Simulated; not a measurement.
The numbers below are computed, except where a source is named.
Ce24+, 34 electrons, occupied as [Ar] 3d10 4p4 4d2 (not the ground configuration). Level of theory: scalar-relativistic Kohn-Sham, r2SCAN, spin-polarised, spherical densities, finite nucleus; open shells are filled with parallel spins first (spin-orbit coupling, left out, can overturn this in heavy ions); meta-GGA in the generalised Kohn-Sham scheme; Fermi nuclear charge, rms radius 4.8771 fm (a radial shooting solver on a logarithmic mesh with Libxc functionals).

Radial electron density D(r) = 4 pi r^2 rho(r):

r (bohr),D(r) (e/bohr),spin D(r)
0.001598,6.015,-0.0000510
0.002031,8.835,-0.0000375
0.002603,12.96,0.0000381
0.003309,18.43,0.000268
0.00424,25.93,0.000906
0.005434,35.37,0.00251
0.006908,46.07,0.00614
0.008852,57.72,0.0146
0.01134,68.12,0.0329
0.01442,74.67,0.0689
0.01848,75.93,0.140
0.02368,72.03,0.263
0.0301,67.46,0.445
0.03858,68.75,0.679
0.04904,79.43,0.876
0.06284,94.20,0.934
0.08053,98.43,0.845
0.1024,86.35,0.948
0.1312,71.86,1.76
0.1681,74.28,2.92
0.2137,82.70,2.66
0.2739,69.80,0.572
0.3509,39.29,0.643
0.4461,20.94,5.37
0.5717,16.03,9.13
0.7268,9.852,6.44
0.9314,2.845,1.93
1.193,0.3170,0.224
1.517,0.01280,0.00952
1.944,0.0001183,0.0000945

D(r) has 3 maxima, at r = 0.0172, 0.0755, 0.217 bohr, and minima at 0.0331, 0.143 bohr, inside which lie 1.97, 11.18 electrons.

Run time: the run behind this took 0.15 s of wall time on one thread of Arm Neoverse V2. The host was shared, so the time is rough.
